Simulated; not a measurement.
`[OH][AlH][S]BF` + `[SiH3][SeH]` → `[OH][AlH][SiH2][SeH]` + `FBS`  (formal exchange of groups at the Al–S bond)

Computed with an electronic-structure code on PBE0-D4/def2-TZVP structures; ΔE is electronic, products minus reactants. CCSD(T)/CBS is the MP2 limit (def2-TZVPP, def2-QZVPP) plus CCSD(T) − MP2 in def2-TZVPP, frozen cores. This one scheme is used for every species. Functionals use def2-TZVPP. For Se outer-core shells are correlated without core-valence functions, which leaves a few kJ/mol of doubt a bond. Scalar relativity is left out up to krypton. Each species was taken in one conformer, which may not be the lowest. Close contacts that the SMILES don't draw, and that count in the energies: F···Al 2.04 Å in `[OH][AlH][S]BF`.

(1) Is it downhill or uphill in electronic energy at CCSD(T)/CBS, and by how much? (Estimate.)

(2) What do these levels give: LDA (SPW92), revPBE-D4, r2SCAN-D4, ωB97M-V, PBE-QIDH, revPBE, r2SCANh, BHLYP, CAM-B3LYP, RPA@PBE/def2-TZVPP, HF/def2-QZVPP, SCS-MP2/def2-QZVPP? (Best estimate.)

Largest T1 diagnostic among the species: 0.014.

## Answers

(1) The calculation gave: Uphill: ΔE = +120.8 kJ/mol.

(2) The calculation gave: LDA (SPW92) 105.8, revPBE-D4 99.2, r2SCAN-D4 118.1, ωB97M-V 123.1, PBE-QIDH 118.1, revPBE 96.3, r2SCANh 118.8, BHLYP 115.4, CAM-B3LYP 114.2, RPA@PBE/def2-TZVPP 115.3, HF/def2-QZVPP 117.8, SCS-MP2/def2-QZVPP 127.5 kJ/mol.

From BLYP to BHLYP (50 % exact exchange), in def2-TZVPP and without D4, ΔE moves by +13.5 kJ/mol. Leaving LDA and LC-ωPBE aside and taking each functional with its dispersion term where it has one, the values spread over 24.0 kJ/mol, from revPBE-D4 to ωB97M-V. LDA lies +6.6 kJ/mol from PBE without D4.

Wall times of runs on species here (5 to 9 atoms): revPBE-D4/def2-TZVPP single point (4 runs), 0.55 to 3.2 s each on 2 to 4 threads; r2SCAN-D4/def2-TZVPP single point (4 runs), 1.1 to 8 s each on 2 to 4 threads; MP2/def2-QZVPP single point (3 runs), 7.5 to 28 s each on 2 to 4 threads; CCSD(T)/def2-QZVPP single point, 3.1 min on 2 threads. They ran on Arm Neoverse V1 or Arm Neoverse V2 (where recorded). Some hosts were shared with other jobs. The program was a development build.
